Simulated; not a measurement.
One start relaxed at several levels (unnamed code in def2-TZVP; correlated levels with the program's default frozen cores; the program runs unrestricted): [CH2Cl]+, multiplicity 3.

```xyz
4

C     -0.1349     0.0231    -0.0169
Cl     1.4564    -0.0005     0.0066
H     -0.6784     0.9453     0.0128
H     -0.6430    -0.9680    -0.0025
```
Charge +1, spin multiplicity 3.

CCSD(T) started from a stationary point reached with PBE0/def2-TZVP. Bonds are judged by distance (1.2 times the sum of covalent radii, 1.32 for bridging hydrogen, 1.5 where pieces are held stiffly; atoms across a flat four-ring of two O, N, S or halogen bridges, and doubly bridged s-block atoms, are not joined).

The multiplicity alone is fixed; the levels may sit in different spatial states.

```
level         first stationary point  lowering from it (kcal/mol)                                final structure  point group  C–Cl bonds (Å)   C–H bonds (Å)  lowest mode (cm⁻¹)  rough cost (core-s, shared machine)
------------  ----------------------  ---------------------------  ---------------------------------------------  -----------  --------------  --------------  ------------------  -----------------------------------
PBE                          minimum                          0.0  same bonds, pyramidal, angles summing to 346°           Cs           1.644           1.122                 537                                   30
r2SCAN                       minimum                          0.0  same bonds, pyramidal, angles summing to 347°           Cs           1.648           1.109                 542                                   50
B3LYP (VWN5)                 minimum                          0.0  same bonds, pyramidal, angles summing to 348°           Cs           1.658           1.106                 538                                   40
PBE0                         minimum                          0.0  same bonds, pyramidal, angles summing to 348°           Cs           1.646  1.106 to 1.107                 540                                   40
CCSD(T)                      minimum                          0.0  same bonds, pyramidal, angles summing to 348°           Cs           1.683           1.100                 584       900 (from a pre-relaxed start)
```

PBE: At this level the state lies 64.7 kcal/mol above the end found at multiplicity 1.
PBE: At the end point <S²> = 2.00.
r2SCAN: At this level the state lies 61.7 kcal/mol above the end found at multiplicity 1.
r2SCAN, B3LYP (VWN5), PBE0: At the end point <S²> = 2.01.
B3LYP (VWN5): At this level the state lies 67.1 kcal/mol above the end found at multiplicity 1.
PBE0: At this level the state lies 65.4 kcal/mol above the end found at multiplicity 1.
CCSD(T): At this level the state lies 72.0 kcal/mol above the end found at multiplicity 1.
CCSD(T): At the end point <S²> of the reference = 2.02.
